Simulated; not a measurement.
The numbers below are computed, except where a source is named.
Pa IV, 88 electrons, occupied as [Rn] 5f2.

Code: a radial shooting solver on a logarithmic mesh with Libxc functionals. Model: Dirac Kohn-Sham, Slater X-alpha with alpha = 0.595, spin-unpolarised, spherical densities, finite nucleus; open shells are shared between the two j in proportion to 2j + 1; Fermi nuclear charge, rms radius 5.6995 fm.

Energy parts (eV):
| part | energy |
|---|---|
| total | -740530.96 |
| kinetic | 900407.87 |
| electron-nucleus | -1905015.14 |
| Hartree | 274860.44 |
| exchange | -10784.13 |

Orbitals (lengths in bohr, moments of r in powers of bohr; r(max) is where P^2 peaks; r(90%) holds 90 % of the orbital's charge):
orbital      occ.  eigenvalue (eV)       <r^4>   <1/r>  r(90%)    r(max)
1s1/2           2        -112451.2   2.088e-07   120.0  0.0257  0.008301
2s1/2           2        -20916.19  0.00002851   30.25  0.0910   0.04945
2p1/2           2        -20182.30  0.00001633   30.24  0.0789   0.03536
2p3/2           4        -16569.54  0.00003028   22.48  0.0922   0.04417
3s1/2           2        -5267.839    0.001016   11.02   0.221    0.1395
3p1/2           2        -4929.878   0.0008625   10.94   0.213    0.1291
3p3/2           4        -4100.790    0.001353   8.888   0.238    0.1467
3d3/2           4        -3554.570   0.0008597   8.794   0.213    0.1129
3d5/2           6        -3385.345   0.0009787   8.375   0.220    0.1175
4s1/2           2        -1342.402     0.02085   4.722   0.468    0.3108
4p1/2           2        -1190.178     0.02127   4.616   0.471    0.3067
4p3/2           4        -975.2637     0.03219   3.906   0.522    0.3411
4d3/2           4        -729.8121     0.03412   3.726   0.532    0.3290
4d5/2           6        -690.2150     0.03829   3.578   0.548    0.3390
4f5/2           6        -367.8543     0.04220   3.305   0.561    0.2890
4f7/2           8        -357.6798     0.04465   3.250   0.569    0.2934
5s1/2           2        -310.1819      0.3857   2.087   0.967    0.6485
5p1/2           2        -251.5123      0.4677   1.975    1.02    0.6680
5p3/2           4        -201.2927      0.7173   1.713    1.13    0.7408
5d3/2           4        -115.2487       1.266   1.486    1.31    0.8057
5d5/2           6        -107.8877       1.440   1.430    1.35    0.8302
5f5/2    0.857143         -21.7203       16.83  0.8752    2.47     1.116
5f7/2     1.14286         -21.0107       18.76  0.8529    2.54     1.139
6s1/2           2         -64.7785       9.362  0.8777    2.15     1.390
6p1/2           2         -47.9437       15.03  0.7778    2.43     1.519
6p3/2           4         -39.6302       24.54  0.6738    2.74     1.713

The highest occupied level is 5f7/2 at -21.011 eV. Summed over all electrons, <r^2> = 53.54 bohr^2, which gives a Langevin (diamagnetic) susceptibility term of -42.4 x 10^-6 cm^3/mol.

The run behind this took 0.45 s on one thread (processor not recorded).
